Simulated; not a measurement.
Reactions of BFH$_{4}$O$_{2}$Si, SMILES `O[SiH2]B(O)F`.

Calculated with an electronic-structure code (gas phase, PBE0-D4/def2-TZVP geometries, no zero-point term in ΔE). CCSD(T)/CBS is the MP2 limit (def2-TZVPP, def2-QZVPP) plus CCSD(T) − MP2 in def2-TZVPP, frozen cores. This one scheme is used for every species. Functionals use def2-TZVPP. For Br outer-core shells are correlated without core-valence functions, which leaves a few kJ/mol of doubt a bond. Scalar relativity is left out up to krypton. One conformer a species, not always the lowest.

| reaction | ωB97M-V (kcal/mol) |
| --- | --- |
| `O[SiH2]B(O)F` + `[NH2][AlH2]` → `O[SiH2][NH][AlH2]` + `OBF` | -24.9 |
| `O[SiH2]B(O)F` + H₂ → `OBF` + `O[SiH3]` | -11.9 |
| `O[SiH2]B(O)F` + `C[SiH](O)F` → `C[SiH](F)O[SiH2]O` + `OBF` | -39.3 |
| `O[SiH2]B(O)F` + `CC[SiH](F)Br` → `O[SiH2]B(F)Br` + `CC[SiH](O)F` | 12.6 |
| `O[SiH2]B(O)F` + `OC(F)[SiH3]` → `O[SiH2]C(O)[SiH3]` + `OB(F)F` | -52.2 |
| `O[SiH2]B(O)F` + `FCBr` → `O[SiH2]C(F)Br` + `OBF` | -5.0 |
| `O[SiH2]B(O)F` + `CNC` → `CN(C)[SiH2]O` + `OBF` | -24.1 |
| `O[SiH2]B(O)F` + `N#CN` → `N#CN[SiH2]O` + `OBF` | -24.8 |
| `O[SiH2]B(O)F` + `N=CF` → `O[SiH2]/N=C/F` + `OBF` | -23.2 |
| `O[SiH2]B(O)F` + `C=N` → `C=NB(O)F` + `O[SiH3]` | -20.5 |

(1) Give the CCSD(T)/CBS values in the same order. (An estimate is asked.)

Largest T1 diagnostic: 0.014, for `N#CN`.

Answers

(1) Computed: -25.0, -11.6, -39.3, 11.7, -53.1, -4.8, -23.9, -25.1, -22.8, -19.6 kcal/mol.

Wall-clock times of runs on species here (2 to 14 atoms): PBE0-D4/def2-TZVPP single point (24 runs), 0.05 to 6.5 s each on 2 to 4 threads, plus one NVIDIA H100 GPU for one of the runs; CCSD(T)/def2-QZVPP single point (7 runs), 0.15 s to 5.7 min each on 2 to 4 threads. They ran on various AMD EPYC, Arm Neoverse and Intel Xeon processors (where recorded). Some hosts and some GPUs were shared, and the program was a development build.
